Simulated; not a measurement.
The numbers below are computed, except where a source is named.
Correlation energies from several functionals, in hartree. Species: Li [He] 2s1; Re+ [Xe] 4f14 5d5 6s1; Li+ [He]. Level of theory: non-relativistic Kohn-Sham, LDA (Slater exchange, Perdew-Wang correlation), spin-polarised, spherical densities, point nucleus (a radial shooting solver on a logarithmic mesh with Libxc functionals). Every spin shell is full or empty, so the densities are truly spherical. Functionals are evaluated on that one density, not self-consistently.

[
 {"functional": "PW92", "Li": "-0.15016", "Re+": "-7.6094", "Li+": "-0.13364"},
 {"functional": "Chachiyo", "Li": "-0.14699", "Re+": "-7.5212", "Li+": "-0.13038"},
 {"functional": "LYP", "Li": "-0.053743", "Re+": "-3.9434", "Li+": "-0.047561"},
 {"functional": "P86", "Li": "-0.052176", "Re+": "-4.9932", "Li+": "-0.044726"},
 {"functional": "OP (B88)", "Li": "-0.061758", "Re+": "-3.8564", "Li+": "-0.060317"},
 {"functional": "SCAN", "Li": "-0.045990", "Re+": "-4.4958", "Li+": "-0.040184"},
 {"functional": "r2SCAN", "Li": "-0.046033", "Re+": "-4.5121", "Li+": "-0.040184"},
 {"functional": "B95", "Li": "-0.053623", "Re+": "-5.5020", "Li+": "-0.049754"}
]

Run times: 3 timed runs behind this needed 0.08 to 0.33 s of wall time each, on one thread (processor not recorded).
